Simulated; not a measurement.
Reactions of `[CH3][AlH][Cl]`.

Computed with an electronic-structure code on PBE0-D4/def2-TZVP structures; ΔE is electronic, products minus reactants. CCSD(T)/CBS adds triple-zeta CCSD(T) − MP2 to the extrapolated MP2 energy (def2 sets, frozen cores). This one scheme is used for every species. Functionals use def2-TZVPP. B3LYP here is the variant with VWN-RPA as its local correlation; programs differ in this. Elements past krypton have def2 core potentials. For Ga, I outer-core shells are correlated without core-valence functions, which leaves a few kJ/mol of doubt a bond. Scalar relativity is left out up to krypton. One conformer a species, not always the lowest. Close contacts that the SMILES don't draw, and that count in the energies: Ga···O 2.21 Å in `OB[NH][GaH2]`.

```
                                                                         reaction  PBE0-D4 (eV)  ωB97M-V (eV)  B3LYP-D4 (eV)  MP2/CBS(def2) (eV)  CCSD(T)/CBS(def2) (eV)
                               `[CH3][AlH][Cl]` + `BC` → `B[CH2][AlH][CH3]` + HCl          1.36          1.40           1.41                1.42                    1.39
             `[CH3][AlH][Cl]` + `CC[SiH](O)F` → `[CH3][Al]([Cl])[SiH](O)F` + `CC`          0.07          0.24           0.11                0.23                    0.16
                       `[CH3][AlH][Cl]` + `[SiH3]S` → `[CH3][AlH][S][SiH3]` + HCl          0.41          0.47           0.46                0.42                    0.43
                `[CH3][AlH][Cl]` + `OCCO[SiH3]` → `[SiH3]O[CH2][AlH][Cl]` + `CCO`          0.33          0.37           0.37                0.39                    0.37
                                  `[CH3][AlH][Cl]` + NH₃ → `[NH2][AlH][Cl]` + CH₄         -0.99         -1.03          -1.06               -1.06                   -1.04
       `[CH3][AlH][Cl]` + `OB[NH][GaH2]` → `[CH3][Al]([Cl])[BH]O` + `[NH2][GaH2]`          1.37          1.48           1.38                1.48                    1.41
                                 `[CH3][AlH][Cl]` + CH₃SH → `C[S][AlH][Cl]` + CH₄         -1.18         -1.13          -1.17               -1.22                   -1.18
                                    `[CH3][AlH][Cl]` + HI → `[CH3][AlH][I]` + HCl          0.07          0.13           0.15                0.03                    0.08
`[CH3][AlH][Cl]` + `B[CH]([GaH2])[SiH2]F` → `[CH3][Al]([Cl])[GaH2]` + `BC[SiH2]F`          0.00          0.09           0.01                0.21                    0.12
                     `[CH3][AlH][Cl]` + `NC(O)(F)F` → `CNC(O)(F)F` + `[AlH2][Cl]`          0.80          0.79           0.77                0.83                    0.78
```

Largest T1 diagnostic: 0.014, for `[NH2][GaH2]`.

Wall-clock times of runs on species here (2 to 13 atoms): PBE0-D4/def2-TZVPP single point (28 runs), 0.2 to 5.5 s each on 2 to 4 threads; B3LYP-D4/def2-TZVPP single point (28 runs), 0.25 to 7.5 s each on 2 to 4 threads; B97M-V/def2-TZVPP single point (22 runs), 0.7 to 12 s each on 2 to 4 threads; PBE0-D4/def2-TZVP relaxation (28 runs), 0.65 s to 3.3 min each on 2 to 4 threads, plus one NVIDIA H100 GPU for one of the runs; CCSD(T)/def2-TZVPP single point (28 runs), 0.25 s to 6.2 min each on 2 to 4 threads, plus one NVIDIA H100 GPU for one of the runs; PBE0-D4/def2-TZVP vibrational analysis (22 runs), 1.5 s to 2.9 min each on 2 to 4 threads, plus one NVIDIA H100 GPU for one of the runs. They ran on various AMD EPYC, Arm Neoverse and Intel Xeon processors (where recorded). Some hosts and some GPUs were shared with other jobs. The program was a development build.
